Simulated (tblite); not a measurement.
C₃H₉FSi₂.
Numbering: `[CH3:1][Si:2]1([F:3])[CH2:4][SiH2:5][CH2:6]1` (hydrogens: H7, H8, H9 on C1; H10, H11 on C4; H12, H13 on Si5; H14, H15 on C6)

Method: GFN2-xTB as coded in tblite; computed harmonic values from a numerical Hessian at the method's own geometry, unscaled. The method is semi-empirical: single wavenumbers can be off by several per cent or more. Modes of hydrogen on silicon can be 10 to 20 % off.

Harmonic wavenumbers (cm⁻¹): 46.1, 93.5, 139.8, 170.0, 193.4, 207.2, 344.0, 434.2, 486.4, 603.9, 605.7, 641.2, 673.5, 677.1, 721.9, 744.2, 760.0, 779.0, 818.6, 836.9, 856.0, 913.0, 958.4, 1088.9, 1092.5, 1373.1, 1459.0, 1461.0, 1480.2, 1480.5, 2239.0, 2258.9, 3015.1, 3018.3, 3024.7, 3025.5, 3045.8, 3047.5, 3059.2.

A = 3757, B = 1539, C = 1476 MHz; mass 120.023 u (most abundant isotopes); point group Cs, symmetry number 1.

What is the zero-point energy?

Half the sum of the wavenumbers: 23937 cm⁻¹ = 286.34 kJ/mol.

What is S at 200 K and 1 bar for an ideal gas of classical rigid rotors and harmonic oscillators?

Translation 160.27, rotation 112.27, vibration 66.35: S = 338.9 J/(mol K).

And Cp and H(200 K) − H(0)?

Cp = 107.95 J/(mol K), of which vibrations give 74.69 (their classical limit is 39 R = 324.3); H(200 K) − H(0) = 13.99 kJ/mol without the zero-point energy, 7.34 from vibrations.

What must be added to the electronic energy to get the Gibbs energy at 200 K and 1 bar?

ZPE + [H(200 K) − H(0)] − T·S = 286.34 + 13.99 − 67.78 = 232.55 kJ/mol.

Blend soft modes into free rotors: weight 1/[1 + (100 cm⁻¹/ν̃)⁴] for the oscillator and the rest for a rotor with moment μB/(μ + B), μ = h/(8π²ν), B = 10⁻⁴⁴ kg m². What vibrational entropy results?

62.18 J/(mol K) in place of 66.35, which changes −T·S at 200 K by +0.83 kJ/mol.

Hindered rotation and anharmonicity are outside this model.

Timing: the GFN2-xTB harmonic vibrations run behind this (15 atoms in its input) took 1.6 s of wall time on one thread of Intel Xeon at 2.5 GHz. The host was shared, so the time is rough.
